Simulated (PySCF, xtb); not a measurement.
Ga(H)2(F)(MeCN) (C2H5FGaN), SMILES C(#N)C.[F][GaH2] (of its parts, which are bonded in the computed structure), neutral, multiplicity 1.

GFN2-xTB (xtb) at its own geometry gives an orbital gap of 3.30 eV and a dipole moment of 7.59 D.

Geometry optimised at ωB97X-D3(BJ)/def2-SVP. The structure was generated by enumeration; whether it is a known compound was not checked.

Problem. What does r2SCAN/def2-TZVP (PySCF) give? (An estimate is asked for; the answer gives what the named calculation found.)

Solution. gap 4.99 eV (levels -6.52 and -1.53 eV), dipole 8.13 D.
